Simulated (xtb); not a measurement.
H3O3Si, charge +1, singlet, at a GFN2-xTB geometry of the parent state (a state made from the parent by changing its charge); GFN1-xTB in xtb.

Input for xtb:
```
$ xtb mol.xyz --gfn 1 --chrg 1 --uhf 0 --json

# file mol.xyz
7

O     -0.84317475    -0.87603590    -0.91455838
Si    -0.16941596    -0.08038194     0.34291190
O     -0.28508537     1.51773913    -0.03316397
O      1.37066024    -0.57947772     0.49097699
H     -1.58178239    -0.47345656    -1.36288875
H      0.23413609     2.15205276     0.45211068
H      1.78026866    -1.05105329    -0.23602572
```

It wrote (shortened):

```
   ID    Z sym.   atoms
    1    8 O      1, 3, 4
    2   14 Si     2
    3    1 H      5-7

           -------------------------------------------------
          |                Calculation Setup                |
           -------------------------------------------------

           -------------------------------------------------
          |                 G F N 1 - x T B                 |
           -------------------------------------------------

          ...................................................
          :                      SETUP                      :
          :.................................................:
          :  # basis functions                  28          :
          :  # atomic orbitals                  27          :
          :  # shells                           15          :
          :  # electrons                        24          :
          :  # halogen bonds                     0          :
          :  max. iterations                   250          :
          :  Hamiltonian                  GFN1-xTB          :
          :  restarted?                      false          :
          :  GBSA solvation                  false          :
          :  PC potential                    false          :
          :  electronic temp.          300.0000000     K    :
          :  accuracy                    1.0000000          :
          :  -> integral cutoff          0.2500000E+02      :
          :  -> integral neglect         0.1000000E-07      :
          :  -> SCF convergence          0.1000000E-05 Eh   :
          :  -> wf. convergence          0.2000000E-04 e    :
          :  Broyden damping             0.4000000          :
          :  net charge                          1          :
          :  unpaired electrons                  0          :
          ...................................................

 iter      E             dE          RMSdq      gap      omega  full diag
   1    -17.2970266 -0.172970E+02  0.838E+00    5.21       0.0  T
   2    -17.3018470 -0.482036E-02  0.470E+00    3.67       1.0  T
   3    -17.1198391  0.182008E+00  0.361E+00    6.00       1.0  T
   4    -17.3479024 -0.228063E+00  0.357E-01    4.27       1.0  T
   5    -17.3473386  0.563719E-03  0.221E-01    4.12       1.0  T
   6    -17.3482837 -0.945042E-03  0.100E-01    4.28       1.0  T
   7    -17.3484820 -0.198342E-03  0.110E-02    4.22       3.4  T
   8    -17.3484831 -0.109356E-05  0.415E-03    4.23       9.1  T
   9    -17.3484833 -0.133217E-06  0.308E-03    4.23      12.3  T
  10    -17.3484834 -0.188674E-06  0.851E-05    4.23     444.4  T
  11    -17.3484834 -0.490346E-10  0.244E-05    4.23    1551.4  T

   *** convergence criteria satisfied after 11 iterations ***

         :::::::::::::::::::::::::::::::::::::::::::::::::::::
         ::                     SUMMARY                     ::
         :::::::::::::::::::::::::::::::::::::::::::::::::::::
         :: total energy             -17.243921669440 Eh    ::
         :: gradient norm              0.115656994694 Eh/a0 ::
         :: HOMO-LUMO gap              4.229188732206 eV    ::
         ::.................................................::
         :: SCC energy               -17.348483440818 Eh    ::
         :: -> electrostatic           0.162201576803 Eh    ::
         :: repulsion energy           0.106213706558 Eh    ::
         :: dispersion energy         -0.001651935180 Eh    ::
         :: halogen bond corr.         0.000000000000 Eh    ::
         :: add. restraining           0.000000000000 Eh    ::
         :: total charge               1.000000000000 e     ::
         :::::::::::::::::::::::::::::::::::::::::::::::::::::

           -------------------------------------------------
          |                Property Printout                |
           -------------------------------------------------

    * Orbital Energies and Occupations

         #    Occupation            Energy/Eh            Energy/eV
      -------------------------------------------------------------
         1        2.0000           -1.0059428             -27.3731
         2        2.0000           -0.9972070             -27.1354
         3        2.0000           -0.9954505             -27.0876
         4        2.0000           -0.8743280             -23.7917
         5        2.0000           -0.8475206             -23.0622
         6        2.0000           -0.8427220             -22.9316
         7        2.0000           -0.8005756             -21.7848
         8        2.0000           -0.7878840             -21.4394
         9        2.0000           -0.7796278             -21.2148
        10        2.0000           -0.7724207             -21.0186
        11        2.0000           -0.7606711             -20.6989
        12        2.0000           -0.7500598             -20.4102 (HOMO)
        13                         -0.5946400             -16.1810 (LUMO)
        14                         -0.3643261              -9.9138
        15                         -0.3383258              -9.2063
        16                         -0.3167758              -8.6199
        17                         -0.2909503              -7.9172
        18                         -0.2886522              -7.8546
        19                         -0.1940817              -5.2812
        20                         -0.0586478              -1.5959
        21                         -0.0471042              -1.2818
        22                          0.1124092               3.0588
        23                          0.1925726               5.2402
       ...                                ...                  ...
        27                          1.0135626              27.5804
      -------------------------------------------------------------
                  HL-Gap            0.1554198 Eh            4.2292 eV
             Fermi-level           -0.6723499 Eh          -18.2956 eV

  Mulliken/CM5 charges         n(s)   n(p)   n(d)
     1O    -0.39982 -0.57397   1.645  4.755  0.000
     2Si    0.87310  0.84300   0.875  1.031  1.220
     3O    -0.40518 -0.57969   1.650  4.755  0.000
     4O    -0.40231 -0.57331   1.636  4.766  0.000
     5H     0.44264  0.62703   0.557  0.000  0.000
     6H     0.43884  0.62191   0.561  0.000  0.000
     7H     0.45273  0.63502   0.547  0.000  0.000

Wiberg/Mayer (AO) data.
largest (>0.10) Wiberg bond orders for each atom

 ---------------------------------------------------------------------------
     #   Z sym  total        # sym  WBO       # sym  WBO       # sym  WBO
 ---------------------------------------------------------------------------
     1   8 O    2.396 --     2 Si   1.549     5 H    0.764
     2  14 Si   4.714 --     1 O    1.549     4 O    1.538     3 O    1.532
     3   8 O    2.390 --     2 Si   1.532     6 H    0.770
     4   8 O    2.378 --     2 Si   1.538     7 H    0.746
     5   1 H    0.805 --     1 O    0.764
     6   1 H    0.809 --     3 O    0.770
     7   1 H    0.797 --     4 O    0.746
 ---------------------------------------------------------------------------

Topologies differ in total number of bonds
Writing topology from bond orders to xtbtopo.mol

 dipole moment from electron density (au)
     X       Y       Z
  -0.6178   0.2141   0.9609  total (Debye):    2.954

           -------------------------------------------------
          | TOTAL ENERGY              -17.243921669440 Eh   |
          | GRADIENT NORM               0.115656994694 Eh/α |
          | HOMO-LUMO GAP               4.229188732206 eV   |
           -------------------------------------------------

normal termination of xtb
```
